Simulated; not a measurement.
Reactions of `[CH3][Al]([OH])[Se][GaH2]`.

Program: an electronic-structure code. Geometries: PBE0-D4/def2-TZVP. ΔE: electronic, gas phase. CBS: MP2 limit from def2 TZ/QZ plus the TZ coupled-cluster correction, frozen cores. This one scheme is used for every species. Double bonds are as drawn, so ΔE can hold a change between cis and trans. DFT in def2-TZVPP. For Ga, Se outer-core shells are correlated without core-valence functions, which leaves a few kJ/mol of doubt a bond. Scalar relativity is left out up to krypton. One conformer a species, not always the lowest. Close contacts that the SMILES don't draw, and that count in the energies: Ga···O 2.10 Å in `[CH3][Al]([OH])[Se][GaH2]`.

```csv
reaction,CCSD/CBS(def2) (kcal/mol),ωB97X-V (kcal/mol),MP2/CBS(def2) (kcal/mol),B97M-V (kcal/mol),CCSD(T)/CBS(def2) (kcal/mol)
`[CH3][Al]([OH])[Se][GaH2]` + `OCC(F)(F)F` → `FC(F)(F)C[O][GaH2]` + `[CH3][Al]([OH])[SeH]`,18.8,17.9,20.1,17.7,19.2
`[CH3][Al]([OH])[Se][GaH2]` + CH₃SH → `C[S][GaH2]` + `[CH3][Al]([OH])[SeH]`,12.7,12.9,13.4,11.7,12.9
`[CH3][Al]([OH])[Se][GaH2]` + `N=CO` → `O/C=[N]/[GaH2]` + `[CH3][Al]([OH])[SeH]`,27.7,27.3,28.2,27.0,28.0
`[CH3][Al]([OH])[Se][GaH2]` + `C=C[SiH3]` → `[SiH3]/C=[CH]\[GaH2]` + `[CH3][Al]([OH])[SeH]`,37.7,37.7,38.4,37.5,37.5
`[CH3][Al]([OH])[Se][GaH2]` + `O=C/C=C\O` → `[CH3][Al-]1([OH])[O]C=CC=[O+]1` + `[GaH2][SeH]`,-23.8,-23.5,-20.2,-25.2,-22.1
`[CH3][Al]([OH])[Se][GaH2]` + `F[SiH3]` → `[CH3][Al]([OH])[SiH2]F` + `[GaH2][SeH]`,40.3,38.7,44.3,38.4,40.8
`[CH3][Al]([OH])[Se][GaH2]` + H–F → `[CH3][Al]([OH])[F]` + `[GaH2][SeH]`,-8.2,-9.0,-5.6,-10.5,-6.9
`[CH3][Al]([OH])[Se][GaH2]` + `O[SiH3]` → `[SiH3][O][GaH2]` + `[CH3][Al]([OH])[SeH]`,15.9,15.2,17.5,14.9,16.6
`[CH3][Al]([OH])[Se][GaH2]` + H₂Se → `[CH3][Al]([OH])[SeH]` + `[GaH2][SeH]`,8.1,8.5,9.1,8.6,8.7
`[CH3][Al]([OH])[Se][GaH2]` + `N#C[SiH3]` → `N#C[SiH2][GaH2]` + `[CH3][Al]([OH])[SeH]`,32.5,31.8,35.3,30.8,33.0
```

Largest T1 diagnostic: 0.018, for `O=C/C=C\O`.

Wall-clock times of runs on species here (2 to 15 atoms): PBE0-D4/def2-TZVPP single point (22 runs), 0.15 to 13 s each on 2 to 4 threads, plus one NVIDIA H100 GPU for 2 of the runs; PBE0-D4/def2-TZVP vibrational analysis (21 runs), 1.2 s to 4.6 min each on 2 to 4 threads, plus one NVIDIA H100 GPU for 2 of the runs. They ran on various AMD EPYC, Arm Neoverse and Intel Xeon processors (where recorded). Some hosts and some GPUs were shared with other jobs. The program was a development build.
